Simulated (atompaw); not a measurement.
## Building the PAW (atompaw) potential for tellurium (PBEsol, scalar-relativistic).

Te (Z = 52), PAW, made with atompaw 4.2.0.5 (PBEsol, scalar-relativistic). Core [Kr], reference 4d10 5s2 5p3 (charge +1). Waves: 5s (bound): rc 2.10 bohr; 5s channel at 0.05 Ry: rc 2.30 bohr; 5p (bound): rc 2.30 bohr; 5p channel at 0.15 Ry: rc 2.30 bohr; 4d (bound): rc 1.00 bohr; 4d channel at -2.95 Ry: rc 2.30 bohr. Local part: vpsmatchnc scheme with l = 3 at 0 Ry, radius 1.65 bohr. Core correction: smooth core density matched at 1.30 bohr. Augmentation charge: sinc compensation charge, radius 2.15 bohr; PAW radius 2.30 bohr; waves and projectors: custom polynom2 7 10 vanderbiltortho.

All-electron outer shells of the reference configuration (PBEsol, scalar-relativistic, ld1.x):

```json
{"shell": "4p", "level (eV)": "-123.30", "outermost node (bohr)": "0.38", "outermost maximum (bohr)": "0.74"}
{"shell": "4d", "level (eV)": "-50.63", "outermost node (bohr)": "0.36", "outermost maximum (bohr)": "0.81"}
{"shell": "5s", "level (eV)": "-23.51", "outermost node (bohr)": "0.91", "outermost maximum (bohr)": "1.77"}
{"shell": "5p", "level (eV)": "-13.72", "outermost node (bohr)": "1.00", "outermost maximum (bohr)": "2.11"}
```

(1) Does this generation succeed?

Answers

(1) No. atompaw 4.2.0.5 stopped with "atompaw: The overlap operator has at least one negative eigenvalue!": the overlap operator built from these waves and projectors is not positive definite.

Timing: the atompaw run behind this lasted 1.5 s of wall time on one thread (processor not recorded).
